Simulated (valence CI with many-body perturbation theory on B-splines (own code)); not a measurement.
Values are calculated unless marked as measured or tabulated.
# Level structure of At52+

Method: configuration interaction combined with many-body perturbation theory (CI+MBPT): five valence electrons over a frozen Dirac-Fock core [Ar] 3d10, radial functions for each j: 11 s, 11 p, 10 d, 8 f, 5 g, 2 h, with the one-electron correlation potential Σ1 (screened to all orders), the two-electron term Σ2, the three-electron term Σ3, Breit, model QED; selected single and double excitations, second order for the rest, scaled by the run's own slope (own B-spline code, finite nucleus).

No measured spectrum was set against this ion. As an estimate, large intervals hold to a few tenths of a per cent, small ones and those within an open d or f shell to about a per cent. Among the levels kept, up to 2100 cm⁻¹ of a level comes from second order outside the variational space, and about a tenth of that is noise between levels of different J, which matters for small intervals.

Levels 1 to 45 of 167, with energies above the lowest level, (4s^2 4p1/2^2 4p3/2) J=3/2. "Leading %" is the weight of the configuration and term that name the level; weights of strongly mixed levels are sums over their largest components and can fall short, so below about 35 % the name and the second component can differ from the true leading terms, or belong to a minority configuration. In the jj column 3d3/2^4 stands for four electrons in 3d with j = 3/2.

| No. | Configuration | Term | J | E (eV) | Leading % | Second component | Leading jj |
| --- | --- | --- | --- | --- | --- | --- | --- |
| 1 | 4s2 4p3 | 2P° | 3/2 | 0.00 | 48 | 27 % 4s2 4p3 2D° | 4s^2 4p1/2^2 4p3/2 (99 %) |
| 2 | 4s2 4p3 | 4S° | 3/2 | 193.49 | 55 | 44 % 4s2 4p3 2D° | 4s^2 4p1/2 4p3/2^2 (99 %) |
| 3 | 4s2 4p2 4d | 2D | 3/2 | 193.94 | 41 | 34 % 4s2 4p2 4d 4F | 4s^2 4p1/2^2 4d3/2 (99 %) |
| 4 | 4s2 4p3 | 2D° | 5/2 | 200.07 | 99 |  | 4s^2 4p1/2 4p3/2^2 (99 %) |
| 5 | 4s2 4p3 | 2P° | 1/2 | 208.50 | 99 |  | 4s^2 4p1/2 4p3/2^2 (99 %) |
| 6 | 4s2 4p2 4d | 2D | 5/2 | 244.41 | 33 | 20 % 4s2 4p2 4d 4D | 4s^2 4p1/2^2 4d5/2 (97 %) |
| 7 | 4s 4p4 | 4P | 5/2 | 321.86 | 68 | 28 % 4s 4p4 2D | 4s 4p1/2^2 4p3/2^2 (95 %) |
| 8 | 4s 4p4 | 2S | 1/2 | 340.24 | 60 | 26 % 4s 4p4 4P | 4s 4p1/2^2 4p3/2^2 (94 %) |
| 9 | 4s 4p4 | 2P | 3/2 | 342.22 | 43 | 33 % 4s 4p4 2D | 4s 4p1/2^2 4p3/2^2 (89 %) |
| 10 | 4s2 4p2 4d | 4F | 5/2 | 386.26 | 46 | 46 % 4s2 4p2 4d 2F | 4s^2 4p1/2 4p3/2 4d3/2 (98 %) |
| 11 | 4s2 4p2 4d | 4F | 3/2 | 387.13 | 39 | 27 % 4s2 4p2 4d 4D | 4s^2 4p1/2 4p3/2 4d3/2 (98 %) |
| 12 | 4s2 4p2 4d | 4D | 1/2 | 387.25 | 80 | 15 % 4s2 4p2 4d 2P | 4s^2 4p1/2 4p3/2 4d3/2 (99 %) |
| 13 | 4s2 4p2 4d | 2G | 7/2 | 393.08 | 52 | 26 % 4s2 4p2 4d 2F | 4s^2 4p1/2 4p3/2 4d3/2 (98 %) |
| 14 | 4s2 4p3 | 2P° | 3/2 | 403.20 | 51 | 28 % 4s2 4p3 2D° | 4s^2 4p3/2^3 (99 %) |
| 15 | 4s2 4p2 4d | 2D | 5/2 | 411.01 | 36 | 24 % 4s2 4p2 4d 2F | 4s^2 4p1/2 4p3/2 4d3/2 (94 %) |
| 16 | 4s2 4p2 4d | 2D | 3/2 | 413.18 | 35 | 26 % 4s2 4p2 4d 2P | 4s^2 4p1/2 4p3/2 4d3/2 (91 %) |
| 17 | 4s2 4p2 4d | 2P | 1/2 | 414.29 | 38 | 34 % 4s2 4p2 4d 4P | 4s^2 4p1/2 4p3/2 4d3/2 (95 %) |
| 18 | 4s2 4p2 4d | 4D | 7/2 | 428.25 | 48 | 36 % 4s2 4p2 4d 4F | 4s^2 4p1/2 4p3/2 4d5/2 (99 %) |
| 19 | 4s2 4p2 4d | 2P | 3/2 | 435.60 | 46 | 24 % 4s2 4p2 4d 4P | 4s^2 4p1/2 4p3/2 4d5/2 (96 %) |
| 20 | 4s2 4p2 4d | 2G | 9/2 | 435.75 | 63 | 37 % 4s2 4p2 4d 4F | 4s^2 4p1/2 4p3/2 4d5/2 (99 %) |
| 21 | 4s2 4p2 4d | 2F | 5/2 | 438.15 | 35 | 28 % 4s2 4p2 4d 2D | 4s^2 4p1/2 4p3/2 4d5/2 (96 %) |
| 22 | 4s2 4p2 4d | 2D | 5/2 | 451.54 | 38 | 36 % 4s2 4p2 4d 4P | 4s^2 4p1/2 4p3/2 4d5/2 (94 %) |
| 23 | 4s2 4p2 4d | 2F | 7/2 | 452.46 | 61 | 17 % 4s2 4p2 4d 4F | 4s^2 4p1/2 4p3/2 4d5/2 (96 %) |
| 24 | 4s2 4p2 4d | 2D | 3/2 | 455.62 | 61 | 21 % 4s2 4p2 4d 2P | 4s^2 4p1/2 4p3/2 4d5/2 (97 %) |
| 25 | 4s2 4p2 4d | 2P | 1/2 | 457.44 | 55 | 36 % 4s2 4p2 4d 2S | 4s^2 4p1/2 4p3/2 4d5/2 (96 %) |
| 26 | 4s2 4p2 4f | 2F° | 5/2 | 458.58 | 39 | 30 % 4s2 4p2 4f 4G° | 4s^2 4p1/2^2 4f5/2 (96 %) |
| 27 | 4s2 4p2 4f | 2F° | 7/2 | 473.63 | 34 | 17 % 4s2 4p2 4f 4F° | 4s^2 4p1/2^2 4f7/2 (96 %) |
| 28 | 4s 4p3 4d | 4D° | 5/2 | 512.55 | 29 | 21 % 4s 4p3 4d 4F° | 4s 4p1/2^2 4p3/2 4d3/2 (96 %) |
| 29 | 4s 4p3 4d | 4D° | 3/2 | 513.35 | 27 | 23 % 4s 4p3 4d 6D° | 4s 4p1/2^2 4p3/2 4d3/2 (97 %) |
| 30 | 4s 4p3 4d | 4P° | 1/2 | 513.60 | 46 | 29 % 4s 4p3 4d 6D° | 4s 4p1/2^2 4p3/2 4d3/2 (97 %) |
| 31 | 4s 4p3 4d | 4F° | 7/2 | 519.10 | 23 | 17 % 4s 4p3 4d 6D° | 4s 4p1/2^2 4p3/2 4d3/2 (91 %) |
| 32 | 4s 4p4 | 4P | 3/2 | 522.27 | 75 | 15 % 4s 4p4 2D | 4s 4p1/2 4p3/2^3 (93 %) |
| 33 | 4s 4p3 4d | 2D° | 3/2 | 529.85 | 30 | 14 % 4s 4p3 4d 4F° | 4s 4p1/2^2 4p3/2 4d3/2 (88 %) |
| 34 | 4s 4p4 | 2D | 5/2 | 532.70 | 67 | 26 % 4s 4p4 4P | 4s 4p1/2 4p3/2^3 (93 %) |
| 35 | 4s 4p3 4d | 4D° | 1/2 | 538.09 | 47 | 27 % 4s 4p3 4d 2P° | 4s 4p1/2^2 4p3/2 4d3/2 (94 %) |
| 36 | 4s 4p3 4d | 2F° | 5/2 | 538.51 | 33 | 22 % 4s 4p3 4d 4G° | 4s 4p1/2^2 4p3/2 4d3/2 (92 %) |
| 37 | 4s 4p4 | 2P | 1/2 | 545.61 | 58 | 33 % 4s 4p4 4P | 4s 4p1/2 4p3/2^3 (91 %) |
| 38 | 4s 4p4 | 2P | 3/2 | 546.91 | 45 | 42 % 4s 4p4 2D | 4s 4p1/2 4p3/2^3 (91 %) |
| 39 | 4s 4p3 4d | 4F° | 9/2 | 553.42 | 49 | 29 % 4s 4p3 4d 6D° | 4s 4p1/2^2 4p3/2 4d5/2 (98 %) |
| 40 | 4s 4p3 4d | 4D° | 5/2 | 564.66 | 30 | 20 % 4s 4p3 4d 4P° | 4s 4p1/2^2 4p3/2 4d5/2 (96 %) |
| 41 | 4s 4p3 4d | 2F° | 7/2 | 571.51 | 33 | 15 % 4s 4p3 4d 4D° | 4s 4p1/2^2 4p3/2 4d5/2 (90 %) |
| 42 | 4s 4p3 4d | 2D° | 3/2 | 571.86 | 34 | 18 % 4s 4p3 4d 4D° | 4s 4p1/2^2 4p3/2 4d5/2 (89 %) |
| 43 | 4s 4p3 4d | 4D° | 7/2 | 579.96 | 29 | 25 % 4s 4p3 4d 2F° | 4s 4p1/2^2 4p3/2 4d5/2 (92 %) |
| 44 | 4s 4p3 4d | 2P° | 1/2 | 585.23 | 48 | 34 % 4s 4p3 4d 4D° | 4s 4p1/2^2 4p3/2 4d5/2 (96 %) |
| 45 | 4s2 4p 4d2 | 4G° | 5/2 | 585.37 | 50 | 34 % 4s2 4p 4d2 2F° | 4s^2 4p1/2 4d3/2^2 (94 %) |

The ionisation energy to 4s2 4p2 3P_0 of the next ion comes out as 3044.7 eV (NIST: 3042 ± 4 eV (theoretical)). All 167 levels together are meant to be complete up to 826.10 eV.

The calculation behind this took 4.1 min on one thread of Intel Xeon 6975P-C (Granite Rapids). The host was shared, so the time is rough.
